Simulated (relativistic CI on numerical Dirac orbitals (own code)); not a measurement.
**Inner-shell lines of Ce XXXVI**

Computed by Dirac-Coulomb-Breit CI, separate exchange-only KLI orbitals for each configuration, model QED, valence Slater integrals scaled by 0.9 (own radial code, finite nucleus).

Configurations in the expansion (outside the closed core 1s2 2p6 3s2 3p6): 2s2 3d5, 2s 3d5 4p. Levels of other configurations are missing.

The table holds the strongest lines. The upper levels have an inner-shell vacancy. Auger decay, open to those above the ionisation limit, is not computed, and radiative decays to configurations outside the model are missing too. Absolute energies can be off by a few tenths of a per cent, and at this charge the scaling can make term splittings too narrow, so close lines can change order. LS names give the leading component, which can be well under half, for lower levels too. Brackets number the levels in order of energy.

| E (eV) | Upper | Lower | A (s⁻¹) | gA (s⁻¹) |
| --- | --- | --- | --- | --- |
| 6826.8 | 2s 3d5 4p 4H°_13/2 [48] | 2s2 3d5 4G_11/2 [4] | 2.82e+13 | 3.95e+14 |
| 6828.5 | 2s 3d5 4p 4G°_9/2 [64] | 2s2 3d5 2F_7/2 [9] | 2.38e+13 | 2.38e+14 |
| 6830.3 | 2s 3d5 4p 4K°_13/2 [85] | 2s2 3d5 2I_11/2 [13] | 2.38e+13 | 3.33e+14 |
| 6830.9 | 2s 3d5 4p 2K°_15/2 [94] | 2s2 3d5 2I_13/2 [15] | 3.00e+13 | 4.81e+14 |
| 6834.4 | 2s 3d5 4p 2K°_13/2 [203] | 2s2 3d5 2H_11/2 [28] | 2.16e+13 | 3.02e+14 |
| 6865.5 | 2s 3d5 4p 4G°_11/2 [143] | 2s2 3d5 4G_11/2 [4] | 2.61e+13 | 3.14e+14 |
| 6867.4 | 2s 3d5 4p 4H°_11/2 [233] | 2s2 3d5 2I_11/2 [13] | 3.11e+13 | 3.74e+14 |
| 6867.8 | 2s 3d5 4p 2I°_13/2 [251] | 2s2 3d5 2I_13/2 [15] | 3.57e+13 | 5.00e+14 |
| 6868.9 | 2s 3d5 4p 2H°_11/2 [255] | 2s2 3d5 2I_13/2 [15] | 2.23e+13 | 2.67e+14 |
| 6870.1 | 2s 3d5 4p 2F°_7/2 [354] | 2s2 3d5 2G_9/2 [26] | 3.76e+13 | 3.01e+14 |
| 6871.2 | 2s 3d5 4p 4H°_13/2 [377] | 2s2 3d5 2H_11/2 [28] | 2.24e+13 | 3.13e+14 |
| 6872.0 | 2s 3d5 4p 2G°_9/2 [378] | 2s2 3d5 2H_11/2 [28] | 2.84e+13 | 2.84e+14 |
| 6873.2 | 2s 3d5 4p 4H°_13/2 [175] | 2s2 3d5 4G_11/2 [4] | 2.81e+13 | 3.94e+14 |
| 6874.3 | 2s 3d5 4p 2K°_15/2 [286] | 2s2 3d5 2I_13/2 [15] | 3.55e+13 | 5.69e+14 |
| 6874.5 | 2s 3d5 4p 2G°_9/2 [350] | 2s2 3d5 2F_7/2 [23] | 2.53e+13 | 2.53e+14 |
| 6874.5 | 2s 3d5 4p 2D°_5/2 [448] | 2s2 3d5 2D_3/2 [36] | 3.95e+13 | 2.37e+14 |
| 6874.9 | 2s 3d5 4p 2I°_13/2 [290] | 2s2 3d5 2I_13/2 [15] | 1.83e+13 | 2.56e+14 |
| 6876.5 | 2s 3d5 4p 4H°_13/2 [275] | 2s2 3d5 2I_11/2 [13] | 2.61e+13 | 3.66e+14 |
| 6876.8 | 2s 3d5 4p 2H°_11/2 [419] | 2s2 3d5 2G_9/2 [31] | 1.99e+13 | 2.39e+14 |
| 6877.8 | 2s 3d5 4p 2I°_13/2 [403] | 2s2 3d5 2H_11/2 [28] | 2.33e+13 | 3.26e+14 |

Time and hardware: the calculation behind this took 0.52 s of wall time on one thread (processor not recorded).
